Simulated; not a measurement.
**Molecular dynamics of H9NOSi2**

input.yaml

```yaml
crystal:
  periodic: [false, false, false]
  atoms:
    - { symbol: Si, position_ang: [-0.097832, -0.83412, -0.062761] }
    - { symbol: O, position_ang: [-1.34718, 0.249566, 0.921549] }
    - { symbol: H, position_ang: [-1.064744, -1.286232, -1.107967] }
    - { symbol: H, position_ang: [1.308307, -0.838763, -0.604876] }
    - { symbol: "N", position_ang: [0.186649, -1.834918, 1.343747] }
    - { symbol: H, position_ang: [-0.856273, 1.034771, 0.231843] }
    - { symbol: Si, position_ang: [0.383333, 1.692864, -1.153479] }
    - { symbol: H, position_ang: [-0.9586, 0.403166, 1.817147] }
    - { symbol: H, position_ang: [-0.579575, -2.212876, 1.902395] }
    - { symbol: H, position_ang: [0.982598, -2.471784, 1.324895] }
    - { symbol: H, position_ang: [1.781315, 2.016334, -0.68547] }
    - { symbol: H, position_ang: [0.543313, 1.053714, -2.511903] }
    - { symbol: H, position_ang: [-0.281113, 3.028282, -1.41502] }
magnetization:
  spin_polarized: true
basis:
  gaussian: { orbitals: "6-31G*" }
hamiltonian:
  xc: pbe
md:
  timestep: 0.5
  n_steps: 200
  ensemble: nve
  temperature: 300.0
  initial_velocities: maxwell_boltzmann
  seed: 3490
```

Launched with:

```bash
$ dft run input.yaml --threads 2 --pin off --max-ram 3072MiB --backend cpu --events-out ev --progress --plain --runs-dir out
```

It starts at the highest image of a converged band. Of that band: Neighbouring images differ by up to 2.1 eV, so the band resolves the path poorly. A vibrational analysis at the climbing image gives one clearly imaginary mode, 911i cm⁻¹: a first-order saddle point.

Output, in part (one step line in 7, the closing report, with atoms numbered from 0):

```
md step     0: t =     0.00 fs  T =   300.0 K  F+E_penalty+E_count = -19423.83343300 eV  E_kin = 0.426558 eV  conserved = -19423.40687500 eV  (30 SCF iters)
md step     7: t =     3.50 fs  T =   197.1 K  F+E_penalty+E_count = -19423.68589621 eV  E_kin = 0.280207 eV  conserved = -19423.40568925 eV  (33 SCF iters)
md step    14: t =     7.00 fs  T =   134.9 K  F+E_penalty+E_count = -19423.59735741 eV  E_kin = 0.191871 eV  conserved = -19423.40548619 eV  (32 SCF iters)
md step    21: t =    10.50 fs  T =    95.9 K  F+E_penalty+E_count = -19423.54196325 eV  E_kin = 0.136294 eV  conserved = -19423.40566964 eV  (32 SCF iters)
md step    28: t =    14.00 fs  T =   151.3 K  F+E_penalty+E_count = -19423.62120568 eV  E_kin = 0.215076 eV  conserved = -19423.40612924 eV  (32 SCF iters)
md step    35: t =    17.50 fs  T =   272.4 K  F+E_penalty+E_count = -19423.79298125 eV  E_kin = 0.387323 eV  conserved = -19423.40565792 eV  (31 SCF iters)
md step    42: t =    21.00 fs  T =   501.3 K  F+E_penalty+E_count = -19424.11926385 eV  E_kin = 0.712753 eV  conserved = -19423.40651056 eV  (29 SCF iters)
md step    49: t =    24.50 fs  T =   421.1 K  F+E_penalty+E_count = -19424.00267966 eV  E_kin = 0.598689 eV  conserved = -19423.40399024 eV  (30 SCF iters)
md step    56: t =    28.00 fs  T =   753.8 K  F+E_penalty+E_count = -19424.48072869 eV  E_kin = 1.071770 eV  conserved = -19423.40895896 eV  (29 SCF iters)
md step    63: t =    31.50 fs  T =   673.8 K  F+E_penalty+E_count = -19424.36349790 eV  E_kin = 0.958028 eV  conserved = -19423.40546945 eV  (29 SCF iters)
md step    70: t =    35.00 fs  T =  1009.5 K  F+E_penalty+E_count = -19424.84247527 eV  E_kin = 1.435336 eV  conserved = -19423.40713899 eV  (30 SCF iters)
md step    77: t =    38.50 fs  T =  1062.0 K  F+E_penalty+E_count = -19424.91432964 eV  E_kin = 1.510029 eV  conserved = -19423.40430056 eV  (30 SCF iters)
md step    84: t =    42.00 fs  T =  1348.6 K  F+E_penalty+E_count = -19425.32605253 eV  E_kin = 1.917546 eV  conserved = -19423.40850643 eV  (30 SCF iters)
md step    91: t =    45.50 fs  T =  1208.5 K  F+E_penalty+E_count = -19425.12414522 eV  E_kin = 1.718279 eV  conserved = -19423.40586651 eV  (32 SCF iters)
md step    98: t =    49.00 fs  T =  1309.5 K  F+E_penalty+E_count = -19425.26751819 eV  E_kin = 1.861879 eV  conserved = -19423.40563889 eV  (31 SCF iters)
md step   105: t =    52.50 fs  T =  1390.3 K  F+E_penalty+E_count = -19425.38475078 eV  E_kin = 1.976878 eV  conserved = -19423.40787288 eV  (31 SCF iters)
md step   112: t =    56.00 fs  T =  1437.7 K  F+E_penalty+E_count = -19425.45283709 eV  E_kin = 2.044245 eV  conserved = -19423.40859249 eV  (31 SCF iters)
md step   119: t =    59.50 fs  T =  1407.5 K  F+E_penalty+E_count = -19425.40745369 eV  E_kin = 2.001290 eV  conserved = -19423.40616324 eV  (31 SCF iters)
md step   126: t =    63.00 fs  T =  1338.2 K  F+E_penalty+E_count = -19425.30816280 eV  E_kin = 1.902691 eV  conserved = -19423.40547222 eV  (32 SCF iters)
md step   133: t =    66.50 fs  T =  1516.1 K  F+E_penalty+E_count = -19425.56312876 eV  E_kin = 2.155644 eV  conserved = -19423.40748521 eV  (31 SCF iters)
md step   140: t =    70.00 fs  T =  1406.6 K  F+E_penalty+E_count = -19425.40496631 eV  E_kin = 2.000010 eV  conserved = -19423.40495616 eV  (30 SCF iters)
md step   147: t =    73.50 fs  T =  1556.3 K  F+E_penalty+E_count = -19425.62045879 eV  E_kin = 2.212783 eV  conserved = -19423.40767545 eV  (30 SCF iters)
md step   154: t =    77.00 fs  T =  1384.3 K  F+E_penalty+E_count = -19425.37405608 eV  E_kin = 1.968268 eV  conserved = -19423.40578791 eV  (31 SCF iters)
md step   161: t =    80.50 fs  T =  1416.2 K  F+E_penalty+E_count = -19425.41904687 eV  E_kin = 2.013609 eV  conserved = -19423.40543832 eV  (31 SCF iters)
md step   168: t =    84.00 fs  T =  1543.6 K  F+E_penalty+E_count = -19425.60337512 eV  E_kin = 2.194844 eV  conserved = -19423.40853138 eV  (30 SCF iters)
md step   175: t =    87.50 fs  T =  1485.8 K  F+E_penalty+E_count = -19425.52050551 eV  E_kin = 2.112631 eV  conserved = -19423.40787472 eV  (30 SCF iters)
md step   182: t =    91.00 fs  T =  1435.8 K  F+E_penalty+E_count = -19425.44792048 eV  E_kin = 2.041483 eV  conserved = -19423.40643751 eV  (31 SCF iters)
md step   189: t =    94.50 fs  T =  1290.9 K  F+E_penalty+E_count = -19425.24059393 eV  E_kin = 1.835445 eV  conserved = -19423.40514917 eV  (32 SCF iters)
md step   196: t =    98.00 fs  T =  1524.2 K  F+E_penalty+E_count = -19425.57494886 eV  E_kin = 2.167232 eV  conserved = -19423.40771725 eV  (29 SCF iters)
md step   200: t =   100.00 fs  T =  1490.4 K  F+E_penalty+E_count = -19425.52688215 eV  E_kin = 2.119144 eV  conserved = -19423.40773794 eV  (29 SCF iters)
Total energy: -19425.52692969 eV, -713.8749475711 hartree
Atom 0 at    -0.411482    -1.237949     0.705320 Å, force    -0.511314     1.200191     0.122550 eV/Å
Atom 1 at    -1.722772    -0.375923     1.504025 Å, force     0.857679    -1.502519    -1.060756 eV/Å
Atom 2 at    -0.784353    -1.478786    -0.716124 Å, force    -0.574230     0.083509     0.055272 eV/Å
Atom 3 at     0.699190    -0.217090     0.733741 Å, force     0.167192    -0.256334     0.063886 eV/Å
Atom 4 at     0.343105    -2.696260     1.249267 Å, force     1.219406     1.115423     0.602370 eV/Å
Atom 5 at    -0.202656     3.400913    -2.919635 Å, force    -1.794676     1.118878    -1.584634 eV/Å
Atom 6 at     0.755337     2.794049    -2.131585 Å, force     2.409152    -1.615126     1.831990 eV/Å
Atom 7 at    -1.328972     0.096421     2.252231 Å, force     0.107689     0.264394     0.396229 eV/Å
Atom 8 at    -0.007642    -3.632324     1.324674 Å, force    -0.346069    -0.554444     0.010383 eV/Å
Atom 9 at     1.272231    -2.563064     1.702366 Å, force    -0.917627    -0.337333    -0.195492 eV/Å
Atom 10 at     0.262635     2.774403    -0.680810 Å, force     0.302433     0.162664    -0.471726 eV/Å
Atom 11 at     0.998625     1.332002    -2.513427 Å, force    -0.217973     0.483460     0.002050 eV/Å
Atom 12 at     2.127619     3.481179    -2.312410 Å, force    -0.701662    -0.162763     0.227879 eV/Å
Dipole moment:     0.311324    -0.209272     0.314427 e Å
```

All steps were run. The conserved energy stayed within 0.27 meV per atom of its start (net change -0.066 meV per atom), so the integration is sound. The kinetic energy rose, since the run started high on the potential surface and went downhill. It ends in pieces (H4Si + H5NOSi), so much of that is their flight and rotation, not heat. A run of 0.1 ps of so small a system gives no equilibrium averages. The orbitals stay closed-shell, which can raise the energy where a bond breaks towards radicals; this wasn't checked here.

Between its relaxed ends the band would form Si1–Si7, O2–H6 and break Si1–O2, H6–Si7. These pairs go: Si1–Si7 2.79 → 5.07 Å, O2–H6 1.15 → 6.01 Å, Si1–O2 1.92 → 1.76 Å, H6–Si7 1.97 → 1.38 Å. In the last frame they stand as before the step (other bonds may differ from the relaxed reactants and products). It ends as H4Si + H5NOSi. Pairs count as bonded within 1.25 times the sum of covalent radii (0.12 Å more for H–H).

Last frame:

```xyz
13
Properties=species:S:1:pos:R:3
Si -0.411 -1.238 0.705
O -1.723 -0.376 1.504
H -0.784 -1.479 -0.716
H 0.699 -0.217 0.734
N 0.343 -2.696 1.249
H -0.203 3.401 -2.920
Si 0.755 2.794 -2.132
H -1.329 0.096 2.252
H -0.008 -3.632 1.325
H 1.272 -2.563 1.702
H 0.263 2.774 -0.681
H 0.999 1.332 -2.513
H 2.128 3.481 -2.312
```

The run took 5.7 min on 2 threads of AMD EPYC 9R14 (Zen 4), on a shared host, peak memory 0.19 GiB.
